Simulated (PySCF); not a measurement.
These 3 structures share the formula C3H6FNSi. Level of theory: PBE0-D3(BJ)/def2-SVP geometry optimisation, gas phase in PySCF. One conformer each; no zero-point energy, no entropy. No frequencies were run at this level. Point groups hold within 0.08 Å.

Question: Order them by energy at this level, lowest first, and give relative energies in kcal/mol.
A. `[CH2:1]=[N:2]/[CH:3]=[CH:4]\[SiH2:5][F:6]` with C1–N2–C3–C4 180°, C3–C4–Si5–F6 180°
B. `[NH2:1][SiH2:2][C:3]#[C:4][CH2:5][F:6]` with H–N1–Si2–C3 69° and -69°
C. `[H]/[N:4]=[CH:3]\[C:2](=[CH2:1])[SiH2:5][F:6]` with C1–C2–C3–N4 -170°, C1–C2–Si5–F6 136°

Answer: C (0.0), A (1.2), B (36.3).

As drawn, the lowest has a C=N bond, an Si–F bond and a C=C bond outside aromatic rings, which the highest lacks; the highest has a C≡C bond, which the lowest lacks. Neighbours under 2.5 kcal/mol apart ([H]/N=C\C(=C)[SiH2]F and C=N/C=C\[SiH2]F) can change places with a better method, another conformer or zero-point energy.

```tsv
SMILES	E (Eh)	E rel (kcal/mol)	dipole (D)	point group	A, B, C (MHz)
[H]/N=C\C(=C)[SiH2]F	-561.31592	0.0	3.43	C1	3554, 2534, 1595
C=N/C=C\[SiH2]F	-561.31397	1.2	3.82	Cs	9418, 1356, 1203
N[SiH2]C#CCF	-561.25803	36.3	0.17	–	8327, 958.6, 877.7
```

Q: How do the relative energies change in single points at B3LYP/pcSseg-1 (no added dispersion term) on the same geometries?

A: 
| SMILES | PBE0-D3(BJ)/def2-SVP (kcal/mol) | B3LYP/pcSseg-1 (kcal/mol) | shift |
| --- | --- | --- | --- |
| [H]/N=C\C(=C)[SiH2]F | 0.0 | 0.0 | 0.0 |
| C=N/C=C\[SiH2]F | 1.2 | 0.7 | -0.5 |
| N[SiH2]C#CCF | 36.3 | 34.6 | -1.7 |

Each column counts from its own lowest isomer. The order is unchanged; the largest shift is 1.7 kcal/mol.

Q: As an exercise, what shares would exp(−E/RT) give at 2000 K from these electronic energies alone (no entropy, no degeneracies)?

A: RT = 3.974 kcal/mol: [H]/N=C\C(=C)[SiH2]F 57.6 %, C=N/C=C\[SiH2]F 42.4 %, N[SiH2]C#CCF under 0.1 %.

Wall times with 12 atoms in the input: B3LYP/pcSseg-1 NMR shielding (3 runs), 8.7 to 12 s each; PBE0-D3(BJ)/def2-SVP geometry optimisation (3 runs), 38 to 53 s each. They ran on one thread of Arm Neoverse V1 or Intel Xeon 6975P-C. This isn't a like-for-like benchmark. The hosts were shared, so the times are rough.
